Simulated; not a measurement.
Species: U IV. Configuration: [Rn] 5f2.5 6d0.5 (fractional occupations, a model configuration). All-electron calculation, Dirac Kohn-Sham, BLYP, spin-unpolarised, spherical densities, finite nucleus; open shells fill j = l - 1/2 first; Fermi nuclear charge, rms radius 5.8571 fm. Program: a radial shooting solver on a logarithmic mesh with Libxc functionals.

Radial electron density D(r) = 4 pi r^2 rho(r):

| r (bohr) | D(r) (e/bohr) |
|---|---|
| 0.001179 | 28.35 |
| 0.001372 | 34.32 |
| 0.001597 | 41.30 |
| 0.001859 | 49.33 |
| 0.002165 | 58.46 |
| 0.00252 | 68.62 |
| 0.002934 | 79.69 |
| 0.003415 | 91.39 |
| 0.003976 | 103.3 |
| 0.004666 | 115.5 |
| 0.005432 | 125.9 |
| 0.006323 | 134.4 |
| 0.007361 | 140.2 |
| 0.00857 | 142.7 |
| 0.009977 | 141.7 |
| 0.01161 | 137.7 |
| 0.01352 | 132.1 |
| 0.01574 | 127.0 |
| 0.01847 | 125.2 |
| 0.0215 | 129.0 |
| 0.02503 | 139.0 |
| 0.02914 | 153.4 |
| 0.03393 | 168.1 |
| 0.0395 | 177.2 |
| 0.04598 | 176.3 |
| 0.05353 | 165.8 |
| 0.06232 | 151.7 |
| 0.07313 | 143.7 |
| 0.08514 | 149.0 |
| 0.09911 | 163.2 |
| 0.1154 | 172.8 |
| 0.1343 | 164.9 |
| 0.1564 | 140.2 |
| 0.182 | 114.7 |
| 0.2119 | 106.2 |
| 0.2467 | 115.3 |
| 0.2895 | 124.5 |
| 0.3371 | 114.7 |
| 0.3924 | 88.24 |
| 0.4568 | 61.08 |
| 0.5318 | 45.47 |
| 0.6191 | 40.16 |
| 0.7207 | 36.63 |
| 0.839 | 30.12 |
| 0.9768 | 22.22 |
| 1.146 | 15.82 |
| 1.334 | 12.17 |
| 1.553 | 9.593 |
| 1.808 | 7.019 |
| 2.105 | 4.459 |
| 2.451 | 2.391 |
| 2.853 | 1.076 |
| 3.322 | 0.4096 |
| 3.867 | 0.1332 |
| 4.538 | 0.03435 |
| 5.283 | 0.007843 |
| 6.15 | 0.001414 |
| 7.16 | 0.0001859 |

D(r) has 4 maxima, at r = 0.00885, 0.0421, 0.117, 0.292 bohr, and minima at 0.0180, 0.0743, 0.209 bohr, inside which lie 2.07, 10.91, 30.15 electrons.

The run behind this took 0.23 s (wall time) on one thread (processor not recorded).
